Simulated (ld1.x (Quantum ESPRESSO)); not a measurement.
# Plane-wave convergence, TM semilocal potential for Al

ld1.x (Quantum ESPRESSO) 7.5 input, shortened:

```
&input
   title='Al', zed=13., rel=1, dft='PBE', iswitch=3,
   config='[Ne] 3s1.75 3p1.25'
 /
 &inputp
   pseudotype=1, tm=.true., lloc=0,
   nlcc=.true., new_core_ps=.true.
 /
2
3P  2  1   1.25   0.00  2.60  2.60  0.0
3S  1  0   1.75   0.00  1.65  1.65  0.0
 &test
   configts(1)='3s1.75 3p1.25'
 /
```

The pseudo-atom Hamiltonian at the reference potential is diagonalised in spherical Bessel functions j_l(qr) that vanish at 20 bohr, with q² up to the cutoff. All-electron valence levels (Ry): 3p -0.2116, 3s -0.5859.

How do the lowest levels (Ry) of each channel move with the cutoff, and are there ghosts?

```csv
cutoff (Ry),p #1,p #2,s #1,s #2,Σ f·Δε (mRy)
8,-0.2114,0.0226,-0.5783,-0.0250,13.6
10,-0.2115,0.0226,-0.5823,-0.0254,6.5
15,-0.2116,0.0226,-0.5832,-0.0255,4.7
18,-0.2116,0.0226,-0.5837,-0.0256,3.8
21,-0.2116,0.0226,-0.5844,-0.0256,2.7
25,-0.2116,0.0226,-0.5850,-0.0257,1.5
35,-0.2116,0.0226,-0.5857,-0.0258,0.3
40,-0.2116,0.0226,-0.5858,-0.0258,0.3
400,-0.2116,0.0226,-0.5859,-0.0258,0.0
```

Result: no extra level below or beside the all-electron valence levels (p, s tested); the semilocal form is local in each channel, so this says nothing of the separable form that plane-wave codes build from it; 10 mRy is reached at 10 Ry and 1 mRy at 30 Ry.

The calculation behind this took 1.4 s of wall time on one thread (processor not recorded).
